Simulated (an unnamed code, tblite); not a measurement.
Removing and adding an electron: trans-Mn(MeOH)2(malonaldehydate)2 (C₈H₁₄MnO₆). The state is a sextet with charge 0. Geometry: r2SCAN-D4/def2-SVP. The unnamed code, gas phase; energy differences of separate SCF runs; the oxidised species was run as a quintet alone; the reduced species was run as a quintet alone.

```xyz
29

Mn    0.1988    0.1385   -0.0031
O     0.1725    0.0341   -2.2449
C    -0.5934    0.9827   -2.9825
H    -0.0950   -0.8667   -2.4790
H    -0.3352    0.9498   -4.0545
H    -0.3382    1.9691   -2.5751
H    -1.6770    0.8202   -2.8535
O    -0.2539   -0.0876    2.1862
C     0.2381   -1.2163    2.9030
H    -1.2110   -0.0066    2.3059
H     0.1792   -1.0481    3.9917
H     1.2885   -1.3352    2.6078
H    -0.3087   -2.1371    2.6387
O     0.6880    2.1634   -0.2652
C     1.8192    2.6927   -0.0812
C     3.0029    2.0595    0.3393
C     3.1080    0.6860    0.6251
O     2.1974   -0.1853    0.5547
H     1.8914    3.7882   -0.2715
H     3.8995    2.6745    0.4509
H     4.1127    0.3293    0.9490
O    -0.2658   -1.9423   -0.3114
C    -1.4072   -2.4779   -0.3314
C    -2.6580   -1.8367   -0.2339
C    -2.8331   -0.4459   -0.0892
O    -1.9366    0.4361   -0.0001
H    -1.4380   -3.5866   -0.4475
H    -3.5551   -2.4597   -0.2838
H    -3.8899   -0.0921   -0.0447
```

The xTB rows come from tblite. Single mean-field runs in def2-TZVP are fitted with def2-universal-jkfit. The order of the spin states hangs on the level: the quartet lies 0.13 eV below the sextet at PBE-D4/def2-TZVP, but 0.34 eV above it at r2SCAN-D4/def2-TZVP. The quartet is doubtful at r2SCAN-D4/def2-TZVP (⟨S²⟩ 4.18, where a pure state has 3.75).

**Question.** Estimate orbital energies and vertical ionisation energies and electron affinities at: GFN1-xTB; GFN2-xTB; PBE-D4/def2-TZVP; BLYP-D4/def2-TZVP; r2SCAN-D4/def2-TZVP.

**Answer.** 
```csv
level,−HOMO (eV),vertical IE (eV),−LUMO (eV),vertical EA (eV),HOMO–LUMO gap (eV),IE − EA (eV),remarks
GFN1-xTB,–,11.68,–,7.33,–,4.35,–
GFN2-xTB,–,9.64,–,6.30,–,3.34,–
PBE-D4/def2-TZVP,3.46,6.27,2.47,–,1.00,–,spin-contaminated (⟨S²⟩ 6.19) (+1 quintet)
BLYP-D4/def2-TZVP,3.28,6.16,2.37,–,0.91,–,spin-contaminated (⟨S²⟩ 6.16) (+1 quintet)
r2SCAN-D4/def2-TZVP,3.92,6.62,2.22,–,1.70,–,spin-contaminated (⟨S²⟩ 6.29) (+1 quintet)
```

Relaxing the oxidised species (r2SCAN-D4/def2-SVP) changes its energy by -0.84 eV at PBE-D4/def2-TZVP, so the adiabatic ionisation energy to this nearest minimum is 5.43 eV.  Run but left out: PBE0-D4/def2-TZVP, HSE06-D4/def2-TZVP, B2PLYP/def2-TZVP (charge +1 quintet: ⟨S²⟩ 6.33 to 6.36, where a pure state has 6.00); PBE-D4/def2-TZVP, BLYP-D4/def2-TZVP, r2SCAN-D4/def2-TZVP, PBE0-D4/def2-TZVP, HSE06-D4/def2-TZVP, B2PLYP/def2-TZVP (charge -1 quintet: ⟨S²⟩ 6.63 to 7.02, where a pure state has 6.00).   HOMO and LUMO are the levels of the spin that leaves or enters (xTB has no such levels and no spin-polarisation term). Other spin states of the ions may lie lower, which would lower the ionisation energy or raise the affinity. Raw xTB energy differences between charge states are shifted by several eV; the methods need an empirical correction for them.

Wall time of the runs with 29 atoms in the input: BLYP-D4/def2-TZVP single point in the unnamed code (2 runs), 3.5 to 6 s each on one NVIDIA H100 GPU, with 2 threads; r2SCAN-D4/def2-TZVP single point in the unnamed code (2 runs), 5.5 to 9 s each on one NVIDIA H100 GPU, with 2 threads; PBE-D4/def2-TZVP single point in the unnamed code (3 runs), 4.2 to 7.5 s each on one NVIDIA H100 GPU, with 2 threads. They ran on 2 threads of AMD EPYC 7R13, plus one NVIDIA H100 GPU. The hosts and some GPUs were shared with other jobs. The unnamed code was a development build.
